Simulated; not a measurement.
Values are calculated unless marked as measured or tabulated.
Species: Pa III. Configuration: [Rn] 5f2 6d1. Level of theory: scalar-relativistic Kohn-Sham, PBE, spin-polarised, spherical densities, finite nucleus; open shells are filled with parallel spins first (spin-orbit coupling, left out, can overturn this in heavy ions); Fermi nuclear charge, rms radius 5.6995 fm (a radial shooting solver on a logarithmic mesh with Libxc functionals).

Radial electron density D(r) = 4 pi r^2 rho(r):

```
   r/bohr * D(r) (the largest magnitude, 175, reaches the edge; | marks zero)
 0.001209 |       *
 0.001665 |           *
 0.002275 |                 *
 0.003133 |                       *
  0.00428 |                              *
 0.005847 |                                     *
 0.008052 |                                        *
    0.011 |                                       *
  0.01503 |                                    *
   0.0207 |                                    *
  0.02827 |                                            *
  0.03863 |                                                      *
   0.0532 |                                                   *
  0.07267 |                                           *
   0.1001 |                                                 *
   0.1367 |                                                  *
   0.1868 |                                  *
   0.2572 |                                   *
   0.3514 |                                 *
   0.4801 |                *
   0.6611 |           *
   0.9032 |       *
    1.234 |   *
    1.699 |  *
    2.322 |*
    3.197 *
    4.368 *
    5.967 *
    8.217 *
```

D(r) has 4 maxima, at r = 0.00879, 0.0429, 0.120, 0.297 bohr, and minima at 0.0176, 0.0762, 0.212 bohr, inside which lie 1.85, 10.89, 30.09 electrons.

The run behind this took 0.38 s of wall time on one thread (processor not recorded).
